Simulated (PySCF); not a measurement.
Electric field gradients of RuCp(CO)2(SiH3) (SMILES [O+]#[C-]->[Ru+]1234([SiH3])(<-[C-]#[O+])<-[cH]5[cH]->1[cH]->2[cH-]->3[cH]->45)

Bonds: Ru1-C2, Ru1-C3, Ru1-C4, Ru1-C5, Ru1-C6, Ru1-C12, Ru1-C14, Ru1-Si16, C2-C3, C2-C6, C3-C4, C4-C5, C5-C6, C12-O13, C14-O15. C2 carries H7; C3 carries H8; C4 carries H9; C5 carries H10; C6 carries H11; Si16 carries H17, H18, H19.

Calculated values (PySCF 2.14 with density-fitted X2C routines): field gradients with picture change, PBE0/pcSseg-1 (x2c-TZVPall-2c with s functions decontracted on Ru, pcSseg-1 with s functions decontracted on Si), two-component X2C with spin–orbit coupling (screened-nuclear two-electron part), gas phase, finite nuclei, PBE0-D3(BJ)/def2-SVP geometry.

Quadrupole moments (barn): 17O -0.02558.

(1) Give Vzz, the asymmetry η and eQq/h.

(2) What do the heavy atoms' gradients become without picture change?

## Answers

(1) 
```csv
nucleus,atoms,Vzz (au),η,eQq/h (MHz)
17O,O13/O15,0.216,0.26,-1.30
```

(2) 
```tsv
atoms	with picture change	without
Ru1	1.158	1.105
```

Vzz in au. Without picture change the untransformed operator acts on decoupled orbitals, whose amplitude near the nucleus is too large, though p and d parts of opposite sign can make the total fall.

The PySCF run behind this (19 atoms in its input) took 16 min (wall time) on one thread of Arm Neoverse V2, with a peak memory of 2.4 GiB. The host was shared with other jobs.
